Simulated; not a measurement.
Reactions of `CN=C(O)S`.

Computed with an electronic-structure code on PBE0-D4/def2-TZVP structures; ΔE is electronic, products minus reactants. CCSD(T)/CBS adds triple-zeta CCSD(T) − MP2 to the extrapolated MP2 energy (def2 sets, frozen cores). This one scheme is used for every species, atoms too. For atomizations the MP2-based limit and the directly extrapolated one differ by several kJ/mol either way, and by 10 to 25 for some Ge, Se and Sn compounds, so smaller differences from it don't rank the levels. Double bonds are as drawn, so ΔE can hold a change between cis and trans. DFT in def2-TZVPP. No spin–orbit coupling; open shells (•) take unrestricted orbitals. Spin–orbit coupling would lower the free atoms: a little for C, O, S. Each species was taken in one conformer, which may not be the lowest.

| reaction | MP2/CBS(def2) (kJ/mol) | B2PLYP (kJ/mol) | CCSD/CBS(def2) (kJ/mol) | CCSD(T)/CBS(def2) (kJ/mol) |
| --- | --- | --- | --- | --- |
| `C/N=C(/O)S` + HCl → `C/N=C(/O)Cl` + H₂S | 18 | 13 | 16 | 16 |
| `C/N=C(/O)S` + CH₄ → `C/N=C(\C)S` + H₂O | 4 | 20 | 5 | 6 |
| `C/N=C(/O)S` → `CSC(=N)O` | -26 | -24 | -26 | -26 |
| `C/N=C(/O)S` + H₂ → `C/N=C/S` + H₂O | -41 | -41 | -52 | -46 |
| `C/N=C(/O)S` + `NB(F)S` → `CSB(N)F` + `N=C(O)S` | -13 | -11 | -14 | -13 |
| `C/N=C(/O)S` → `N=CSCO` | 39 | 40 | 36 | 35 |
| `C/N=C(/O)S` + `C=C(O)C=N` → `C=C(C=N)OC` + `N=C(O)S` | 62 | 56 | 51 | 55 |
| `C/N=C(/O)S` → `N=C(O)CS` | -29 | -26 | -35 | -32 |
| `C/N=C(/O)S` → `[CH2]` (triplet) + `N=C(O)S` | 426 | 403 | 399 | 412 |
| `C/N=C(/O)S` → 2 C• + 5 H• + N• + O• + S• | 3878 | 3753 | 3707 | 3788 |

Largest T1 diagnostic: 0.014, for `N=C(O)S`.

Wall times of runs on species here (2 to 13 atoms): PBE0-D4/def2-TZVPP single point (18 runs), 0.05 to 4.3 s each; PBE0-D4/def2-TZVP vibrational analysis (14 runs), 0.15 s to 3.8 min each. They ran on 2 to 4 threads of various AMD EPYC, Arm Neoverse and Intel Xeon processors (where recorded). Some hosts were shared, so the times are rough. The program was a development build.
